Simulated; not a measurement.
S+, configuration [Ne] 3s2 3p3 (the NIST ground configuration). Method: Dirac Kohn-Sham, PBE, spin-unpolarised, spherical densities, point nucleus; open shells fill j = l - 1/2 first; computed with a radial shooting solver on a logarithmic mesh with Libxc functionals.

Spin-orbit splittings of the eigenvalues, e(l+1/2) - e(l-1/2), with zeta = 2 splitting/(2l+1) and mean radii in bohr:

| shell | occ. | splitting (eV) | zeta (eV) | <r> j=l-1/2 | <r> j=l+1/2 |
|---|---|---|---|---|---|
| 2p | 6 | 1.264 | 0.8426 | 0.4407 | 0.4430 |
| 3p | 3 | 0.09892 | 0.06595 | 1.891 | 1.898 |

Time and hardware: the calculation behind this took 0.09 s of wall time on one thread of Arm Neoverse V1. The host was shared with other jobs, which can slow a run.
